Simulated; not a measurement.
Highest harmonic wavenumber: PBE against PBE0 for 12 species with Si–H bonds (cm⁻¹; each level at its own relaxed geometries; where no basis is named, def2-TZVP; DFT functionals carry a dispersion term only where D3 is named).

```tsv
species	quantity	PBE	PBE0	PBE − PBE0
tetrasilane (SMILES [SiH3][SiH2][SiH2][SiH3]), singlet	highest mode	2169	2229	-60
H4Si4, [SiH3][Si]1=[Si]=[SiH]1 (Cs), singlet	highest mode	2171	2236	-65
F2H2OSi2, F[Si]1(F)O[SiH2]1 (Cs), singlet	highest mode	2186	2255	-70
Cl2H2O2Si2 (SMILES Cl[Si@H]1O[Si@H](Cl)O1), singlet	highest mode	2246	2319	-73
Cl2H6Si3, [SiH3][SiH2][SiH](Cl)Cl (C1), singlet	highest mode	2180	2244	-64
S(SiH3)2, singlet	highest mode	2187	2250	-63
[H8NSi3]+, singlet	highest mode	2280	2349	-68
F3H5Si3 (SMILES F[SiH](F)[Si@H](F)[SiH3]), singlet	highest mode	2182	2248	-67
H8Si4 (SMILES [SiH2]1[SiH2][SiH2][SiH2]1), singlet	highest mode	2159	2223	-64
GeH2Si2, [SiH]1=[Ge]=[SiH]1 (C2v), singlet	highest mode	2097	2184	-87
[Cl2HSi]+, singlet	highest mode	2254	2331	-78
FH3O2Si2, F[SiH]1O[SiH2]O1 (Cs), singlet	highest mode	2257	2328	-71
```

Over these rows PBE lies above PBE0 in 0 and below it in 12. Mean signed difference -69.1 cm⁻¹ (median -67.6), mean absolute 69.1 cm⁻¹. Range: -87 (GeH2Si2, [SiH]1=[Ge]=[SiH]1 (C2v), singlet) to -60 (tetrasilane (SMILES [SiH3][SiH2][SiH2][SiH3]), singlet); nearest: tetrasilane (SMILES [SiH3][SiH2][SiH2][SiH3]), singlet.

Modes are matched by rank, not by symmetry. PBE0 is itself an approximate functional, so these are differences between two approximations. How the rows were picked: each rests on the lowest structure that PBE0 found for a species, here main-group singlets alone with hydrogen on one element at most, and only if it has the bonds drawn (isomer and cluster sets apart). 37 such values of this class stand on points that pass the checks (modes over 15 cm⁻¹, clear bonding, no singlet with degenerate open orbitals and, where defined, T1 under 0.022 for singlets or 0.03 for open shells and <S²> within 0.1 of the pure value); species with a large T1 in CCSD(T) are not taken. For 37 of them PBE reaches like points (same bonds, angles within 12°, torsions within 30°, angle sums at three-coordinate atoms within 8°) that pass too. These 12, one a species, are a random draw from those not tabulated elsewhere. Differences are taken before rounding.
